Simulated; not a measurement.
Reaction (ligand exchange at a B–N bond): `COB(N)O` + CH₃OH → `COB(O)OC` + NH₃

Program: an electronic-structure code. Geometries: PBE0-D4/def2-TZVP. ΔE: electronic, gas phase. CCSD(T)/CBS adds triple-zeta CCSD(T) − MP2 to the extrapolated MP2 energy (def2 sets, frozen cores). This one scheme is used for every species. Functionals use def2-TZVPP. One conformer a species, not always the lowest.

```
        level  ΔE (eV)
    revPBE-D4    -0.32
       B97M-V    -0.41
 MP2/def2-SVP    -0.45
MP2/CBS(def2)    -0.36
```

**Question.** What does CCSD(T)/CBS give? (Estimate.)

**Answer.** Computed: -0.37 eV. The listed levels differ from it by 0.05, -0.04, -0.08, 0.01 eV.

Largest T1 diagnostic among the species: 0.012.

At CCSD(T), def2-SVP lies −0.08 eV from the extrapolated value and def2-TZVPP −0.02 eV. Leaving LDA and LC-ωPBE aside and taking each functional with its dispersion term where it has one, the values spread over 0.08 eV, from B97M-V to revPBE-D4.

CCSD(T)/CBS has its own doubt, a few kJ/mol and more with outer-core shells, so smaller differences from it don't rank the levels.

Wall-clock times of runs on species here (4 to 13 atoms): revPBE-D4/def2-TZVPP single point (4 runs), 0.56 to 1.6 s each; PBE0-D4/def2-TZVP vibrational analysis (4 runs), 7.5 s to 1.9 min each. They ran on 2 to 4 threads of AMD EPYC 7R13 or Intel Xeon 6975P-C (where recorded). Some hosts were shared with other jobs. The program was a development build.
